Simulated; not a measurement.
Geometry (Å), basis aug-cc-pVDZ:
```xyz
5

B      0.77818    -0.09474    -0.01515
N     -0.52344     0.06373     0.01019
H      1.93787    -0.23594    -0.03773
H     -0.97809     0.97067     0.12878
H     -1.18656    -0.70712    -0.08664
```

Output of a run of the program:

```
WARN dft: RAYON_NUM_THREADS=1 ignored (pool sized by the plan → 1); use --threads N
Functional definition: HF
integrals: 0.05 GiB planned
709 factors; integrals over basis functions are off by at most 8.3e-4 eV
mean field: 0.13 GiB planned
mean field evaluation 1: about -2187.3153 eV, gradient 5.8e1 eV
mean field evaluation 2: about -2187.3146 eV, gradient 5.8e1 eV
mean field evaluation 4: about -2193.9420 eV, gradient 2.7e0 eV
mean field evaluation 8: about -2193.9757 eV, gradient 4.7e-4 eV
mean field evaluation 16: about -2193.9761 eV, gradient 1.9e-1 eV
mean field -2193.97566095 eV, -80.6271184099 hartree, gradient 2.7e-6 eV, S^2 0.000000; 0 other end points of the search recorded, 0 dependent functions left out
2 core orbitals not correlated
reference -2193.97566095 eV, -80.6271184099 hartree; 5, 5 occupied and 66, 66 virtual orbitals, 709 factors
densities: 0.24 GiB planned
second order -6.45986230 eV of doubles, -0.00000000 eV of singles
coupled cluster: 0.19 GiB planned
cycle   1  -6.81782786 eV  change   -3.6e-1 eV  update   5.8e-2
cycle   2  -7.00822242 eV  change   -1.9e-1 eV  update   1.9e-2
cycle   3  -7.04996538 eV  change   -4.2e-2 eV  update   9.3e-3
cycle   4  -7.04643070 eV  change    3.5e-3 eV  update   2.8e-3
cycle   5  -7.04692587 eV  change   -5.0e-4 eV  update   9.1e-4
cycle   6  -7.04683773 eV  change    8.8e-5 eV  update   2.4e-4
cycle   7  -7.04679433 eV  change    4.3e-5 eV  update   5.9e-5
cycle   8  -7.04680639 eV  change   -1.2e-5 eV  update   2.1e-5
cycle   9  -7.04680419 eV  change    2.2e-6 eV  update   4.9e-6
perturbative correction -0.20606827 eV, -0.0075728692 hartree
the calculation of the forces begins
Total energy: -2201.22853341 eV, -80.8936565565 hartree
Atom 0 at     0.778177    -0.094745    -0.015150 Å, force     0.833187    -0.101442    -0.016221 eV/Å
Atom 1 at    -0.523445     0.063731     0.010191 Å, force    -1.014284     0.123491     0.019747 eV/Å
Atom 2 at     1.937874    -0.235941    -0.037728 Å, force     0.368532    -0.044870    -0.007175 eV/Å
Atom 3 at    -0.978089     0.970673     0.128782 Å, force    -0.064322     0.247992     0.032201 eV/Å
Atom 4 at    -1.186558    -0.707122    -0.086640 Å, force    -0.123113    -0.225171    -0.028551 eV/Å
Dipole moment:     0.091270    -0.011112    -0.001777 e Å
```

**Question.** Write an input that produces this run.

**Answer.** Several could match; the one computed here: 
Input:
```yaml
crystal:
  periodic: [false, false, false]
  atoms:
    - {symbol: B, position_ang: [0.77817726, -0.09474492, -0.01515003]}
    - {symbol: N, position_ang: [-0.52344474, 0.06373063, 0.01019074]}
    - {symbol: H, position_ang: [1.93787378, -0.23594071, -0.03772771]}
    - {symbol: H, position_ang: [-0.97808876, 0.97067254, 0.12878220]}
    - {symbol: H, position_ang: [-1.18655813, -0.70712167, -0.08663953]}
basis:
  gaussian:
    orbitals: aug-cc-pVDZ
total_charge: 1
magnetization: {spin_polarized: false}
correlation: {method: ccsd_t, electrons: outside_noble_gas}
output: {forces: true}
```
